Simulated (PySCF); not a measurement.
**Dipole moment and polarisability of `C#CC(=C)C1=CC1`**

C₇H₆.
Structure used (GFN2-xTB, normal-mode sample at 300 K), in Å, numbered top down from 1:
```xyz
13
C7H6 angstrom
C      0.341    1.582   -2.462
C     -0.010    0.909   -1.570
C     -0.505    0.110   -0.533
C     -1.607   -0.704   -0.627
C      0.310   -0.030    0.610
C      1.417    0.228    1.293
C      0.536   -0.890    1.789
H      0.508    2.414   -3.123
H     -1.952   -1.140    0.345
H     -2.253   -0.676   -1.490
H      2.281    0.765    1.490
H      0.041   -0.632    2.752
H      0.953   -1.901    1.733
```

Level: wB97X-D/def2-SVPD (PySCF), static field, nuclei fixed, core orbitals frozen in the response. The polarisability tensor in these axes (au):

```
x    87.08  17.86  10.00
y    17.86  73.96 -16.75
z    10.00 -16.75  92.88
```

Problem. Diagonalise the tensor; give its mean and Δα, where Δα² is half the sum of the squared differences of the eigenvalues.

Solution. Principal values 52.19, 99.05 and 102.68 au; mean 84.64 au = 12.54 Å³ = 13.96 × 10⁻⁴⁰ C²·m²/J; Δα = 48.78 au (58 % of the mean).

Problem. What is the dipole moment, and where does it point?

Solution. (-0.12, 0.35, 0.08) D, 0.38 D in size, pointing from the negative to the positive side. Measured along this direction, the outermost atoms are H13 at the negative end and H8 at the positive end.

Problem. How large is μ²/3kT at 400 K beside α?

Solution. In Gaussian units μ²/3kT = 0.87 Å³ against 12.54 Å³, a ratio of 0.07; the Debye molar polarisation (4π/3)N_A(α + μ²/3kT) is 33.8 cm³/mol, leaving out the vibrational part.

Problem. Rayleigh depolarisation ratio (linearly polarised light, static tensor)?

Solution. ρ = 3Δα²/(45ᾱ² + 4Δα²) = 7138.6/(322368 + 9518.2) = 0.0215.

Problem. In TDDFT the mean static polarisability is Σ f/ω² over all singlet excitations (ω in hartree). How much of it do the 5 lowest give? Their energies (eV) and oscillator strengths: 4.66, 0.2888; 5.24, 0.0047; 5.56, 0.1484; 5.92, 0.0011; 6.20, 0.0500.

Solution. They add up to 14.52 au, 17.2 % of the 84.64 au; the largest single term is 9.84 au, from the state at 4.66 eV. Terms in order: 9.84, 0.13, 3.56, 0.02, 0.96 au. Higher excitations give the rest. The strengths listed sum to 0.493.

Problem. Give the eigenvalues of the traceless quadrupole moment Θ = ½Σq(3rr − r²1), origin at the centre of nuclear charge.

Solution. -6.69, 2.81, 3.88 D·Å. The values depend on the origin, since the dipole doesn't vanish. The electronic extent ⟨r²⟩ about the same centre is 791 bohr², a root-mean-square distance of 2.15 Å for the 48 electrons.

Problem. Find the Langevin capture rate constant for O2+ (31.990 u) meeting this molecule (90.047 u), k = 2.342 × 10⁻⁹ cm³/s × √(α in Å³ / reduced mass in u).

Solution. The reduced mass is 23.60 u, so k = 1.71 × 10⁻⁹ cm³/s. The formula leaves out the permanent dipole, which adds to the capture rate.

This is a thermally displaced structure (GFN2-xTB, normal-mode sample at 300 K), isolated molecule.

Time and hardware: the TDDFT wB97X-D/def2-SVPD run behind this (13 atoms in its input) took 26 s (wall time) on one thread (processor not recorded).
